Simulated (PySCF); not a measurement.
All values are calculated (PySCF 2.14.0 with density-fitted response routines): geometry: GFN2-xTB, PBE0/pcSseg-1 with gauge-including orbitals. Single conformer, one averaged value for each set of equivalent atoms, in vacuum, relativity neglected.

Chemical shifts δ = σref − σ; $^{1}$H and $^{13}$C vs TMS, all at this level. Acid and N–H amide carbonyl carbons lie up to 10 ppm further downfield in solution (hydrogen bonding). Shifts are as computed. Against solution values, carbons near 30 ppm lie about +3 ppm off and those near 130 ppm about +5 ppm; carbons on Cl a further +6 ppm. Of 1211 compounds with measured shifts, 218 miss one by over three times the rms of a fit or turn the order of signals round; such compounds aren't used in these exercises. Carbons bonded to Cl come out too deshielded. OH and NH positions are gas-phase values without hydrogen bonding to other molecules.

Problem. Order these molecules by the shift of their most shielded carbon-bound hydrogen, lowest δ first.
A. O=C(Cl)c1cc(Cl)ccc1[SiH3]
B. COC(=O)C=C1CC1
C. C=C(C(=O)O)C1CC1
D. FC(F)(F)OCCCl

Solution. C (0.45 ppm, hydrogen on a three-membered-ring carbon), B (1.19 ppm, hydrogen on a three-membered-ring carbon), D (3.86 ppm, hydrogen on an sp3 CH2 bonded to Cl), A (7.90 ppm, hydrogen on an aromatic CH).

Problem. Order these molecules by the shift of their most deshielded carbon-bound hydrogen, lowest δ first.
A. C=C(C(=O)O)C1CC1
B. C#Cc1cc([SiH3])ccp1
C. O=C(Cl)c1cc(Cl)ccc1[SiH3]
D. FC(F)(F)OCCCl

Solution. D (4.35 ppm, hydrogen on an sp3 CH2 bonded to O), A (6.80 ppm, hydrogen on a β carbon of a C=C–C=O unit), C (8.77 ppm, hydrogen on an aromatic CH), B (9.20 ppm, hydrogen on an aromatic CH).

Problem. How many $^{13}$C and $^{1}$H signals does each give (equivalence by symmetry and fast rotation, but not about amide C–N or C=N bonds)? `C#Cc1cc([SiH3])ccp1`, `O=C(Cl)c1cc(Cl)ccc1[SiH3]`, `COC(=O)C=C1CC1`, `FC(F)(F)OCCCl`, `C=C(C(=O)O)C1CC1`

Solution. C#Cc1cc([SiH3])ccp1: 7 C, 5 H; O=C(Cl)c1cc(Cl)ccc1[SiH3]: 7 C, 4 H; COC(=O)C=C1CC1: 6 C, 4 H; FC(F)(F)OCCCl: 3 C, 2 H; C=C(C(=O)O)C1CC1: 5 C, 6 H.

Cost: 5 timed runs behind this (PBE0/pcSseg-1 NMR shielding; inputs of 12 to 17 atoms) took 13 s to 1.8 min of wall time each (median 35 s), on one thread of various AMD EPYC and Arm Neoverse processors (where recorded). Some hosts were shared with other jobs.
